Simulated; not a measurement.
`C[O][V]([CH3])(=[NH])[OH]`. The species carries charge 0 and has multiplicity 1.

```xyz
14

C     2.075   -1.074    0.069
O     1.181   -0.018    0.275
V    -0.341    0.527   -0.369
C    -1.698    0.223    1.096
N    -0.864   -0.444   -1.548
O    -0.434    2.248   -0.817
H     3.057   -0.676   -0.203
H     2.176   -1.650    0.994
H     1.720   -1.736   -0.727
H    -2.687    0.525    0.746
H    -1.397    0.838    1.950
H    -1.715   -0.831    1.379
H    -1.244   -0.825   -2.404
H     0.171    2.893   -0.441
```

Problem. What are the harmonic wavenumbers in cm⁻¹ at PBE0-D4/def2-TZVP (finite differences of forces, unscaled)? (Estimate.)

Solution. The program gave: 78, 91, 119, 162, 175, 190, 214, 252, 267, 296, 410, 509, 559, 578, 599, 647, 712, 778, 1080, 1160, 1169, 1172, 1184, 1419, 1426, 1465, 1484, 1485, 3023, 3038, 3098, 3106, 3138, 3158, 3624, 3888.

Problem. Is this a minimum?

Solution. Yes, all 36 modes are real.

Problem. Give the ideal-gas thermochemistry at 298.15 K and 1 bar (rigid rotor, harmonic oscillator; point group C1, symmetry number 1).

Solution. Zero-point energy 273.7 kJ/mol; H(298) − E = 303.1 kJ/mol; entropy 406.0 J/(mol·K), of which translation 169.5, rotation 115.8, vibration 120.7; G(298) − E = 182.1 kJ/mol. Modes under 100 cm⁻¹ are hindered rotations or soft bends, so the harmonic entropy is rough.

Wall times of runs on this molecule (14 atoms): PBE0-D4/def2-TZVP relaxation, 62 s; PBE0-D4/def2-TZVP vibrational analysis, 5.4 min. They ran on one NVIDIA H100 GPU, with 3 threads (processor not recorded). Some GPUs were shared, so the times are rough. The program was a development build.
